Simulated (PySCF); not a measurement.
Substituent effects on chemical shifts

Parent skeleton `[OH:1][B:2]([OH:3])[c:4]1[cH:5][cH:6][cH:7][cH:8][cH:9]1`; one hydrogen on atom 7 is replaced by X. Hydrogens on one atom are averaged.

PySCF 2.14.0 with density-fitted response routines calculation with shieldings: GIAO PBE0/pcSseg-1 and geometry: PBE0-D3(BJ)/def2-SVP; equivalent nuclei averaged, relativity neglected, no solvent, a single conformation.

Referencing at the same level of theory: 17O (334.56 ppm) vs H2O; BF3·OEt2 for 11B (100.73 ppm); 13C (184.41 ppm) and 1H (31.27 ppm) against TMS.

Parent (X = H): O1/O3 107.3, B2 26.9, C4 134.5, C5/C9 139.2, C6/C8 133.3, C7 137.1, H(C5)/H(C9) 7.84, H(C6)/H(C8) 7.51 ppm. Effects are Δδ = δ(X) − δ(H), positive for deshielding.

Problem. Order these by the shift of H(C5)/H(C9), most shielded first.
A. X = NH2
B. X = SH
C. X = CH3
D. X = Br

Solution. B (-0.24 ppm), C (-0.11 ppm), A (+0.10 ppm), D (+0.24 ppm).

Problem. Order these by the shift of O1/O3, most shielded first.
A. X = NH2
B. X = SH
C. X = CH3
D. X = Br

Solution. C (-0.6 ppm), B (+1.0 ppm), A (+2.8 ppm), D (+6.1 ppm).

Experimental scales use liquid or dissolved standards, which lie at an offset from isolated H2O (liquid H2O: subtract about 36 ppm).

Spin–orbit coupling is absent, so the carbon bonded to Br is computed too deshielded.

Cost: 5 timed runs behind this (PBE0/pcSseg-1 NMR shielding; inputs of 16 to 19 atoms) took 20 to 40 s of wall time each (median 23 s), on one thread of AMD EPYC 9R45 or Intel Xeon 6975P-C (where recorded). Some hosts were shared, so the times are rough.
